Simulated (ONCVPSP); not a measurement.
## Building the ONCV potential for actinium (Ac) (PBE, scalar-relativistic).

* Element: Ac (Z = 89)
* Generator: ONCVPSP 4.0.1
* Type: optimised norm-conserving Vanderbilt (ONCV)
* Functional: PBE
* Relativity: scalar-relativistic
* Frozen core: [Xe] 4f14 5d10
* Valence charge: 11
* Reference configuration: 6s2 6p6 6d1 7s2
* Partial waves: 6s+7s: rc 2.50 bohr, ncon 4, nbas 8, qcut 4.5 1/bohr, 2 projectors; 6p: rc 3.40 bohr, ncon 3, nbas 8, qcut 5.1 1/bohr, 2 projectors, debl 2.1 Ha; 6d: rc 4.00 bohr, ncon 4, nbas 8, qcut 4.5 1/bohr, 2 projectors, debl 1.1 Ha; f scattering state at 0.03 Ha: rc 4.25 bohr, ncon 4, nbas 7, qcut 2.4 1/bohr, 1 projector
* Local potential: polynomial inside 2.40 bohr (lpopt 5, dvloc0 2 Ha)
* Core correction: none

In the f channel the program set the typed energies aside and used 0.001 Ha.

All-electron outer shells of the reference configuration (PBE, scalar-relativistic, ld1.x):

```
shell  level (eV)  outermost node (bohr)  outermost maximum (bohr)
   5d      -80.13                   0.45                      0.86
   6s      -40.59                   0.84                      1.45
   6p      -20.12                   0.95                      1.75
   7s       -3.94                   1.90                      3.76
   6d       -2.25                   1.17                      2.65
```

Problem. Does the generator finish with these settings?

Solution. Yes, a potential is produced and its reference levels are reproduced.

Problem. Estimate the cutoffs (Ha) at which the residual kinetic energy of the hardest occupied pseudo-wave falls to 1 and 0.1 mHa per electron.

Solution. 7.6 Ha and 9.1 Ha.

Problem. Does the potential have ghost states?

Solution. No bound ghost flagged; no localised positive-energy state flagged.

Its largest configuration-test error is +16 meV (6s2 6p6 6d1 7s0 7p2). 1 of 4 tests not solved or not reliable.

Time and hardware: the ONCVPSP run behind this took 4.4 s of wall time on one thread (processor not recorded).
